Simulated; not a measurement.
Values are calculated unless marked as measured or tabulated.
Exchange energies: the exact (Fock) value of the Kohn-Sham orbitals and density-functional approximations, in hartree. Species: Cs4+ [Kr] 4d10 5s2 5p3; Te37+ [Ne] 3s2 3p3; Ni27+ 1s1; Ar6+ [Ne] 3s2. Code: a radial shooting solver on a logarithmic mesh with Libxc functionals. Model: non-relativistic Kohn-Sham, PBE, spin-polarised, spherical densities, point nucleus. Every spin shell is full or empty, so the densities are truly spherical. Functionals are evaluated on that one density, not self-consistently.

[
 {"functional": "exact", "Cs4+": "-182.902", "Te37+": "-100.483", "Ni27+": "-8.74367", "Ar6+": "-27.2426"},
 {"functional": "LDA", "Cs4+": "-174.30", "Te37+": "-93.459", "Ni27+": "-7.5002", "Ar6+": "-25.040"},
 {"functional": "PBE", "Cs4+": "-182.12", "Te37+": "-100.01", "Ni27+": "-8.5616", "Ar6+": "-27.098"},
 {"functional": "revPBE", "Cs4+": "-182.36", "Te37+": "-100.37", "Ni27+": "-8.6896", "Ar6+": "-27.218"},
 {"functional": "PW91", "Cs4+": "-182.87", "Te37+": "-100.44", "Ni27+": "-8.5876", "Ar6+": "-27.211"},
 {"functional": "PW86", "Cs4+": "-182.46", "Te37+": "-100.79", "Ni27+": "-8.7133", "Ar6+": "-27.390"},
 {"functional": "OPTX", "Cs4+": "-185.33", "Te37+": "-100.97", "Ni27+": "-8.6913", "Ar6+": "-27.255"},
 {"functional": "AM05", "Cs4+": "-174.87", "Te37+": "-94.298", "Ni27+": "-7.7808", "Ar6+": "-25.325"},
 {"functional": "SOGGA", "Cs4+": "-178.84", "Te37+": "-97.356", "Ni27+": "-8.1710", "Ar6+": "-26.270"},
 {"functional": "G96", "Cs4+": "-183.55", "Te37+": "-100.79", "Ni27+": "-8.7086", "Ar6+": "-27.272"},
 {"functional": "APBE", "Cs4+": "-183.42", "Te37+": "-101.02", "Ni27+": "-8.6957", "Ar6+": "-27.413"},
 {"functional": "TPSS", "Cs4+": "-182.30", "Te37+": "-100.58", "Ni27+": "-8.7444", "Ar6+": "-27.302"},
 {"functional": "revTPSS", "Cs4+": "-181.19", "Te37+": "-99.800", "Ni27+": "-8.7441", "Ar6+": "-27.112"},
 {"functional": "SCAN", "Cs4+": "-183.16", "Te37+": "-100.72", "Ni27+": "-8.7443", "Ar6+": "-27.301"},
 {"functional": "MS2", "Cs4+": "-181.78", "Te37+": "-100.35", "Ni27+": "-8.7444", "Ar6+": "-27.268"},
 {"functional": "TASK", "Cs4+": "-178.89", "Te37+": "-97.586", "Ni27+": "-8.7443", "Ar6+": "-26.392"}
]

Timing: 4 timed runs behind this took 0.08 to 0.33 s of wall time each, on one thread (processor not recorded).
